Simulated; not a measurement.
Cm4+, 92 electrons, occupied as [Hg] 5f6 6p5.5 7s0.5 (fractional occupations, a model configuration).

All-electron calculation, Dirac Kohn-Sham, PBE, spin-unpolarised, spherical densities, finite nucleus; open shells are shared between the two j in proportion to 2j + 1; Fermi nuclear charge, rms radius 5.8153 fm. Program: a radial shooting solver on a logarithmic mesh with Libxc functionals.

Energy parts (eV):
part                       energy
total                  -852694.16
kinetic                1068235.72
electron-nucleus      -2218688.99
Hartree                 311817.16
exchange-correlation    -14058.04

Orbitals (lengths in bohr, moments of r in powers of bohr):
| orbital | occ. | eigenvalue (eV) | <1/r> | <r> |
|---|---|---|---|---|
| 1s1/2 | 2 | -128405.4 | 132.4 | 0.01281 |
| 2s1/2 | 2 | -24416.20 | 33.81 | 0.05290 |
| 2p1/2 | 2 | -23610.54 | 33.83 | 0.04254 |
| 2p3/2 | 4 | -18871.56 | 23.94 | 0.05333 |
| 3s1/2 | 2 | -6283.002 | 12.25 | 0.1380 |
| 3p1/2 | 2 | -5908.771 | 12.17 | 0.1292 |
| 3p3/2 | 4 | -4804.685 | 9.547 | 0.1486 |
| 3d3/2 | 4 | -4209.475 | 9.451 | 0.1278 |
| 3d5/2 | 6 | -3990.996 | 8.946 | 0.1334 |
| 4s1/2 | 2 | -1675.274 | 5.256 | 0.2987 |
| 4p1/2 | 2 | -1502.994 | 5.150 | 0.2961 |
| 4p3/2 | 4 | -1208.947 | 4.251 | 0.3337 |
| 4d3/2 | 4 | -934.4295 | 4.076 | 0.3286 |
| 4d5/2 | 6 | -881.1372 | 3.898 | 0.3396 |
| 4f5/2 | 6 | -519.7338 | 3.648 | 0.3249 |
| 4f7/2 | 8 | -505.3425 | 3.581 | 0.3303 |
| 5s1/2 | 2 | -415.0015 | 2.364 | 0.6139 |
| 5p1/2 | 2 | -345.6452 | 2.255 | 0.6348 |
| 5p3/2 | 4 | -272.3014 | 1.917 | 0.7138 |
| 5d3/2 | 4 | -170.0971 | 1.700 | 0.7870 |
| 5d5/2 | 6 | -159.0809 | 1.632 | 0.8140 |
| 5f5/2 | 2.57143 | -48.9656 | 1.162 | 1.128 |
| 5f7/2 | 3.42857 | -47.4155 | 1.135 | 1.153 |
| 6s1/2 | 2 | -96.4362 | 1.017 | 1.321 |
| 6p1/2 | 1.83333 | -75.0696 | 0.9171 | 1.448 |
| 6p3/2 | 3.66667 | -61.7799 | 0.7834 | 1.651 |
| 7s1/2 | 0.5 | -33.3239 | 0.4508 | 2.854 |

The highest occupied level is 7s1/2 at -33.324 eV. The density falls to 0.001 e/bohr^3 at r = 3.66 bohr. Summed over all electrons, <r^2> = 48.87 bohr^2, which gives a Langevin (diamagnetic) susceptibility term of -38.7 x 10^-6 cm^3/mol. The electron density at the nucleus is 8.671e+06 e/bohr^3.

Time and hardware: the run behind this needed 0.26 s of wall time on one thread (processor not recorded).
